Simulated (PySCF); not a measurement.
One of the candidates below gave these computed data.

All candidates are C5H9NO.

- UV, first state: lowest singlet excitation: 5.28 eV (235 nm, f = 0.002) [TDDFT PBE0/def2-SVPD]
- UV, strongest line: among the 6 lowest singlet transitions: S6 at 7.59 eV (163 nm, f = 0.121) [TDDFT PBE0/def2-SVPD]
- Triplet: lowest triplet excitation (Tamm–Dancoff): 4.48 eV [TDA PBE0/def2-SVPD]
- Rotational structure: rotational constants A, B, C: 6.240, 1.945, 1.613 GHz [GFN2-xTB]
- Dipole: 2.05 D [PBE0/def2-SVPD]
- 13C NMR: chemical shifts (computed TMS as zero) by class: 168.6 (1 C), 82.9 (1 C), 71.5 (1 C), 59.4 (1 C), 49.5 (1 C) ppm [GIAO PBE0/pcSseg-1]
- Polarisability: 68.1 au [PBE0/def2-SVPD]
- 1H NMR: chemical shifts (computed TMS as zero) by class: 7.43 (1 H), 4.31 (1 H), 4.18 (1 H), 4.03 (1 H), 3.42 (3 H), 2.90 (1 H), 2.66 (1 H) ppm [GIAO PBE0/pcSseg-1]

Electronic properties: PySCF, gas phase, density fitting. Levels stand in brackets. The structure is a single GFN2-xTB conformer in the gas phase; no vibrational or solvent corrections. NMR values are class means; diastereotopic atoms form classes of their own.

Question: Which candidate is it?
A. `C=C[C@H](C)C(N)=O`
B. `CC(=O)N=C(C)C`
C. `CO[C@H]1CC=NC1`
D. `C=CC(=O)CCN`

Answer: C. It is `CO[C@H]1CC=NC1`. Numbering: `[CH3:1][O:2][C@H:3]1[CH2:4][CH:5]=[N:6][CH2:7]1`. Its formula, C5H9NO, gives 2 degrees of unsaturation: 1 ring and 1 π bond in the structure found. 5 carbons fall into 5 classes; from least to most shielded: imine carbon [C5] (168.6 ppm), ring sp3 carbon bound to oxygen [C3] (82.9 ppm), ring sp3 carbon bound to nitrogen [C7] (71.5 ppm), methoxy carbon [C1] (59.4 ppm), ring CH2 carbon [C4] (49.5 ppm). Hydrogen classes from least to most shielded: 1 H on an imine carbon, C5 (7.43 ppm), 1 H on an sp3 carbon bound to nitrogen, C7 (4.31 ppm), 1 H on an sp3 carbon bound to nitrogen, C7 (4.18 ppm), 1 H on an sp3 carbon bound to oxygen, C3 (4.03 ppm), 3 H on a methoxy carbon, C1 (3.42 ppm, a mean of values up to 0.6 ppm apart in this geometry), 1 H on a ring CH2 carbon, C4 (2.90 ppm), 1 H on a ring CH2 carbon, C4 (2.66 ppm). The optimised geometry has point group C1 and is an asymmetric top.

The others, at the same levels:
- `C=C[C@H](C)C(N)=O` fails: its computed 13C shifts are 173.3 (1 C), 153.3 (1 C), 120.9 (1 C), 50.4 (1 C), 17.3 (1 C) ppm, 1H shifts are 6.12 (1 H), 5.44 (1 H), 5.30 (1 H), 5.03 (1 H), 4.49 (1 H), 2.76 (1 H), 1.26 (3 H) ppm and rotational constant A is 3.557 GHz (against 6.240 GHz).
- `C=CC(=O)CCN` fails: its computed 13C shifts are 201.5 (1 C), 140.6 (1 C), 137.0 (1 C), 58.1 (1 C), 43.0 (1 C) ppm, 1H shifts are 6.94 (1 H), 6.58 (1 H), 5.98 (1 H), 3.13 (2 H), 2.42 (2 H), 0.26 (2 H) ppm and rotational constant A is 8.453 GHz (against 6.240 GHz).
- `CC(=O)N=C(C)C` fails: its computed 13C shifts are 179.5 (1 C), 164.7 (1 C), 29.6 (1 C), 27.2 (1 C), 24.6 (1 C) ppm, 1H shifts are 2.07 (3 H), 2.01 (3 H), 1.93 (3 H) ppm and lowest singlet excitation is 4.72 eV (263 nm, f = 0.003) (against 5.28 eV).

Each candidate is one conformer, not necessarily the lowest. The conformers computed, where there is a choice (atom-mapped SMILES and torsion angles):
- `[CH2:1]=[CH:2][C@H:3]([CH3:4])[C:5]([NH2:6])=[O:7]`: C1–C2–C3–C4 -130°, C2–C3–C5–N6 -70°, H–N6–C5–C3 175°, H–N6–C5–C3 8°
- `[CH2:1]=[CH:2][C:3](=[O:4])[CH2:5][CH2:6][NH2:7]`: C1–C2–C3–O4 2°, C2–C3–C5–C6 -179°, C3–C5–C6–N7 180°, H–N7–C6–C5 -60°, H–N7–C6–C5 60°
- `[CH3:1][C:2](=[O:3])[N:4]=[C:5]([CH3:6])[CH3:7]`: C1–C2–N4–C5 110°

The conformers of `CO[C@H]1CC=NC1` aren't listed.

Wall-clock times with 16 atoms in the input: PBE0/pcSseg-1 NMR shielding (4 runs), 15 to 44 s each; TDDFT PBE0/def2-SVPD (2 runs), 29 to 52 s each. They ran on one thread of Arm Neoverse V2 or Intel Xeon at 2.7 GHz (where recorded). Each time covers all that its run computed. Some hosts were shared with other jobs, which can slow a run.
